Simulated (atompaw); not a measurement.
## astatine (At): PAW (atompaw) pseudisation with LDA (PW92), scalar-relativistic reference atom.

astatine (At), PAW, made with atompaw 4.2.0.5 (LDA (PW92), scalar-relativistic). Core [Xe] 4f14, reference 5d10 6s2 6p3.5 (charge +1.5). Waves: 6s (bound): rc 1.85 bohr; 6s channel at -1.7 Ry: rc 1.85 bohr; 6p (bound): rc 1.85 bohr; 6p channel at 0.5 Ry: rc 1.75 bohr; 5d (bound): rc 1.15 bohr; 5d channel at -3.15 Ry: rc 1.85 bohr. Local part: ultrasoft scheme with l = 3 at -0.5 Ry, radius 1.45 bohr. Core correction: smooth core density matched at 1.20 bohr. Augmentation charge: besselshape compensation charge, radius 1.75 bohr; PAW radius 1.85 bohr; waves and projectors: custom rrkj vanderbiltortho.

All-electron outer shells of the reference configuration (LDA (PW92), scalar-relativistic, ld1.x):

| shell | level (eV) | outermost node (bohr) | outermost maximum (bohr) |
| --- | --- | --- | --- |
| 5p | -130.89 | 0.46 | 0.81 |
| 5d | -53.64 | 0.49 | 0.97 |
| 6s | -32.80 | 0.93 | 1.70 |
| 6p | -18.94 | 1.07 | 2.08 |

(1) Is a potential produced?

Answers

(1) No. atompaw 4.2.0.5 stopped with "atompaw: The overlap operator has at least one negative eigenvalue!": the overlap operator built from these waves and projectors is not positive definite.

Run time: the atompaw run behind this lasted 15 s of wall time on one thread (processor not recorded).
